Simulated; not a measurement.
Species: BNH₃ (charge -1, singlet). 
Coordinates optimised at B3LYP-D3(BJ)/def2-TZVP:
SMILES: [BH-]N
```xyz
5

B     -0.9147    -0.1015    -0.0247
N      0.5224    -0.0641     0.0104
H     -1.2697     1.0982     0.0032
H      1.1200     0.7668     0.0496
H      1.0669    -0.9088    -0.0023
```
Charge -1, spin multiplicity 1.

Total electronic energies in hartree. Cores are frozen in MP2, double hybrids, RPA and coupled cluster. Open shells: UHF or UKS. Spin-orbit coupling is left out. Non-relativistic. Basis-set limits of correlation are two-point, X^-3; Hartree-Fock from the larger set.

```json
[
 {"level": "PBE0/STO-3G", "program": "unnamed code", "energy (Eh)": "-79.96035"},
 {"level": "CAM-B3LYP-D3(BJ)/def2-TZVPD", "program": "unnamed code + dftd3", "energy (Eh)": "(withheld)"},
 {"level": "LC-wPBE-D3(BJ)/def2-TZVPD", "program": "unnamed code + dftd3", "energy (Eh)": "(withheld)"},
 {"level": "RI-MP2/cc-pVQZ", "program": "unnamed code", "energy (Eh)": "-81.18447"},
 {"level": "SCS-MP2/6-31G", "program": "unnamed code", "energy (Eh)": "(withheld)"},
 {"level": "CCSD/STO-3G", "program": "unnamed code", "energy (Eh)": "-79.63221"},
 {"level": "CCSD/CBS(def2-TZVPPD,def2-QZVPPD)", "program": "unnamed code", "energy (Eh)": "-81.2246"},
 {"level": "CCSD(T)/def2-TZVPP", "program": "unnamed code", "energy (Eh)": "-81.19543"},
 {"level": "CCSD(T)/CBS(def2-TZVPPD,def2-QZVPPD)", "program": "unnamed code", "energy (Eh)": "-81.2427"}
]
```

**Question.** Some entries are withheld; supply them.

**Answer.** 
- CAM-B3LYP-D3(BJ)/def2-TZVPD, energy (Eh): -81.34087
- LC-wPBE-D3(BJ)/def2-TZVPD, energy (Eh): -81.32146
- SCS-MP2/6-31G, energy (Eh): -80.88652
